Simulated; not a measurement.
Reaction (substitution at a C–Al bond): `[BH2][Al]([CH3])[CH2]C` + `N[AsH2]` → `CC[AsH]N` + `[BH2][AlH][CH3]`

Gas-phase electronic energies from the program, PBE0-D4/def2-TZVP geometries. CBS: MP2 limit from def2 TZ/QZ plus the TZ coupled-cluster correction, frozen cores. For As outer-core shells are correlated without core-valence functions, which leaves a few kJ/mol of doubt a bond. Scalar relativity is left out up to krypton. One conformer a species, not always the lowest.

`[BH2][Al]([CH3])[CH2]C`:

Z-matrix (Å, degrees):
```
C
Al 1 1.965
H 1 1.097 2 110.0
H 1 1.094 2 112.5 3 119.4
H 1 1.094 2 112.5 3 -118.3
C 2 1.971 1 118.8 3 -103.6
B 2 2.127 1 120.6 3 75.6
C 6 1.527 2 117.3 1 177.6
H 6 1.099 2 107.1 1 53.1
H 6 1.099 2 107.0 1 -58.0
H 7 1.202 2 123.4 1 91.2
H 7 1.202 2 123.3 1 -88.9
H 8 1.094 6 111.6 2 59.5
H 8 1.095 6 112.5 2 179.9
H 8 1.094 6 111.7 2 -59.8
```

`N[AsH2]`:

Cartesian coordinates in Å:
```
N 0.483 0.719 0.407
As -0.543 -0.095 -0.905
H 0.678 0.141 1.213
H 1.357 1.047 0.021
H -1.792 -0.241 -0.044
H -0.182 -1.572 -0.692
```

`CC[AsH]N`:

Z-matrix (Å, degrees):
```
C
C 1 1.518
H 1 1.093 2 111.2
H 1 1.093 2 111.4 3 119.9
H 1 1.093 2 111.6 3 -119.9
As 2 1.968 1 111.8 3 177.3
H 2 1.092 1 111.5 3 -60.8
H 2 1.093 1 111.3 3 59.0
N 6 1.854 2 97.0 1 166.1
H 6 1.539 2 93.7 1 65.0
H 9 1.011 6 114.7 2 -70.4
H 9 1.010 6 111.3 2 165.5
```

`[BH2][AlH][CH3]`:

Z-matrix (Å, degrees):
```
C
Al 1 1.960
H 1 1.092 2 114.1
H 1 1.096 2 109.7 3 120.9
H 1 1.095 2 110.6 3 -122.2
B 2 2.119 1 123.3 3 -6.9
H 2 1.599 1 117.7 3 173.7
H 6 1.201 2 123.2 1 90.5
H 6 1.201 2 123.0 1 -89.9
```

```tsv
species	MP2/def2-TZVPP energy (Eh)
`[BH2][Al]([CH3])[CH2]C`	-386.75977
`N[AsH2]`	-2291.48700
`CC[AsH]N`	-2369.94131
`[BH2][AlH][CH3]`	-308.30537
```

(1) Work out ΔE.

Largest T1 diagnostic among the species: 0.011.

Answers

(1) ΔE = (-2369.94131) + (-308.30537) − (-386.75977) − (-2291.48700) = 0.00009 Eh = +0.2 kJ/mol. CCSD(T)/CBS gives +4.0 kJ/mol.

Wall times of runs on species here (6 to 15 atoms): PBE0-D4/def2-TZVPP single point (4 runs), 1.3 to 3.7 s each on 2 to 4 threads; PBE0-D4/def2-TZVP relaxation (4 runs), 13 to 60 s each on 2 to 4 threads; PBE0-D4/def2-TZVP vibrational analysis (2 runs), 45 to 76 s each on 2 threads; CCSD(T)/def2-TZVPP single point (4 runs), 14 s to 16 min each on 2 to 4 threads. They ran on Arm Neoverse V1 or Intel Xeon Platinum 8375C. The hosts were shared, so the times are rough. The program was a development build.
